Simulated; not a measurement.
Input (CCSD(T)/aug-cc-pV(D+d)Z):
A basis named .json is the Basis Set Exchange file of that set.

Input:
```yaml
crystal:
  periodic: [false, false, false]
  atoms:
    - {symbol: S, position_ang: [-0.00363453, -0.14274570, -1.42474196]}
    - {symbol: H, position_ang: [0.98044135, 0.77796694, -1.50922476]}
    - {symbol: H, position_ang: [-0.97661241, 0.79001560, -1.50559534]}
    - {symbol: S, position_ang: [0.00497619, 0.14272871, 1.42473961]}
    - {symbol: H, position_ang: [0.96571839, -0.80260516, 1.50581212]}
    - {symbol: H, position_ang: [-0.99101385, -0.76510562, 1.50904562]}
basis:
  gaussian:
    orbitals: aug-cc-pV_D+d_Z.json
total_charge: 1
magnetization: {spin_polarized: true, initial_magnetization: 1}
correlation: {method: ccsd_t, electrons: outside_noble_gas}
output: {forces: true}
```

Output:

```
Functional definition: HF
integrals: 0.20 GiB planned
962 factors; integrals over basis functions are off by at most 1.1e-3 eV
mean field: 0.31 GiB planned
mean field evaluation 1: about -21688.7942 eV, gradient 1.2e1 eV
mean field evaluation 2: about -21688.7936 eV, gradient 1.2e1 eV
mean field evaluation 4: about -21690.1135 eV, gradient 1.5e0 eV
mean field evaluation 8: about -21690.1516 eV, gradient 5.4e-4 eV
mean field evaluation 16: about -21690.1520 eV, gradient 1.6e-1 eV
mean field -21690.15159349 eV, -797.0983689479 hartree, gradient 2.0e-6 eV, S^2 0.781043; 2 other end points of the search recorded, 0 dependent functions left out
10 core orbitals not correlated
reference -21690.15159349 eV, -797.0983689479 hartree; 8, 7 occupied and 82, 83 virtual orbitals, 962 factors
densities: 1.05 GiB planned
second order -8.05466760 eV of doubles, -0.00000000 eV of singles
coupled cluster: 0.67 GiB planned
cycle   1  -8.98121309 eV  change   -9.3e-1 eV  update   7.4e-2
cycle   2  -9.32338866 eV  change   -3.4e-1 eV  update   2.7e-2
cycle   3  -9.34955686 eV  change   -2.6e-2 eV  update   7.4e-3
cycle   4  -9.34820447 eV  change    1.4e-3 eV  update   2.4e-3
cycle   5  -9.34745933 eV  change    7.5e-4 eV  update   9.2e-4
cycle   6  -9.34739928 eV  change    6.0e-5 eV  update   3.7e-4
cycle   7  -9.34748755 eV  change   -8.8e-5 eV  update   1.6e-4
cycle   8  -9.34749618 eV  change   -8.6e-6 eV  update   6.2e-5
cycle   9  -9.34748716 eV  change    9.0e-6 eV  update   2.0e-5
cycle  10  -9.34748954 eV  change   -2.4e-6 eV  update   6.9e-6
cycle  11  -9.34749046 eV  change   -9.2e-7 eV  update   2.5e-6
cycle  12  -9.34748961 eV  change    8.5e-7 eV  update   8.9e-7
cycle  13  -9.34748921 eV  change    4.0e-7 eV  update   3.4e-7
perturbative correction -0.30489344 eV, -0.0112046274 hartree
the calculation of the forces begins
Total energy: -21699.80397614 eV, -797.4530874678 hartree
Atom 0 at    -0.003635    -0.142746    -1.424742 Å, force    -0.001668    -0.311021     0.180815 eV/Å
Atom 1 at     0.980441     0.777967    -1.509225 Å, force     0.154337     0.153422     0.001934 eV/Å
Atom 2 at    -0.976612     0.790016    -1.505595 Å, force    -0.152371     0.155487     0.002253 eV/Å
Atom 3 at     0.004976     0.142729     1.424740 Å, force     0.005572     0.310972    -0.180822 eV/Å
Atom 4 at     0.965718    -0.802605     1.505812 Å, force     0.150396    -0.157279    -0.002468 eV/Å
Atom 5 at    -0.991014    -0.765106     1.509046 Å, force    -0.156266    -0.151579    -0.001712 eV/Å
Dipole moment:    -0.002959     0.000037     0.000005 e Å
```
